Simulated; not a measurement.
A nudged elastic band was laid between two geometries of CH₆NOSi (10 atoms, charge 1, multiplicity 1).

Theory: RKS PBE0-D4/6-31G* in the program.

```yaml
movable_images: 5
climbing_image: yes
spring: 5.0 eV/Å²
optimiser: quadratic models (default)
start_path: IDPP
force_threshold: 0.03 eV/Å
iteration_limit: 60
end_points: relaxed
```

Initial state:

```xyz
10
Properties=species:S:1:pos:R:3
N -0.516 1.793 1.384
C 0.272 1.242 0.549
Si -0.248 -0.002 -0.757
O 0.621 -1.556 -0.185
H -1.495 1.504 1.286
H 1.328 1.530 0.598
H 0.347 0.042 -2.105
H -1.676 -0.369 -0.692
H 0.845 -2.281 -0.800
H 0.524 -1.903 0.722
```

Final state:

```xyz
10
Properties=species:S:1:pos:R:3
N 0.642 2.070 0.620
C -0.160 1.104 0.828
Si -0.703 -0.150 -0.464
O 0.585 -1.492 -0.224
H 0.978 2.135 -0.347
H -0.566 1.010 1.842
H -0.386 0.196 -1.861
H -1.962 -0.888 -0.246
H 0.637 -2.274 -0.807
H 0.937 -1.711 0.659
```

(1) What changes between the two ends?

(2) Give the energies along the band, and the barrier.

(3) What is the geometry of the highest image?

(4) What are the harmonic wavenumbers there?

## Answers

(1) No bond is made or broken. The dihedral H6–C2–Si3–O4 goes from 67 to -89°.

(2) The forces met the threshold. The highest image is number 3 of 0 to 6, 7.5 kJ/mol above the first end and 5.1 kJ/mol above the last; the last end lies 2.4 kJ/mol above the first. A vibrational analysis at the climbing image gives one clearly imaginary mode, 97i cm⁻¹: a first-order saddle point. Limits of this set-up: the dipole of an ion depends on the origin.

```csv
image,path coordinate (Å),energy (kJ/mol),dihedral H6–C2–Si3–O4 (°)
0,0.00,0.0,67
1,0.85,1.9,45
2,1.71,5.9,20
3,2.56,7.5,-4
4,3.63,6.1,-36
5,4.69,3.1,-69
6,5.75,2.4,-89
```

(3) 
```xyz
10
Properties=species:S:1:pos:R:3:forces:R:3
N -0.438 2.289 0.837 0.01 0.01 0.01
C 0.140 1.165 0.716 -0.01 -0.01 -0.01
Si -0.460 -0.228 -0.400 0.00 0.00 0.00
O 0.834 -1.568 -0.256 -0.01 0.01 0.00
H -1.282 2.412 0.267 0.00 -0.01 -0.01
H 1.046 1.003 1.312 0.00 0.00 0.00
H -0.402 0.012 -1.855 0.00 0.00 0.00
H -1.644 -0.986 0.049 0.00 0.00 0.00
H 1.502 -1.728 -0.950 0.00 -0.01 0.01
H 0.703 -2.371 0.282 0.00 0.00 -0.01
```

(4) 97i, 89, 119, 261, 322, 418, 542, 597, 707, 749, 847, 851, 935, 1164, 1194, 1401, 1686, 1694, 2334, 2366, 3121, 3452, 3696, 3786 cm⁻¹.

Time of the run: 6.8 min on 1 thread of Arm Neoverse V2, on a shared host, peak memory 0.25 GiB.
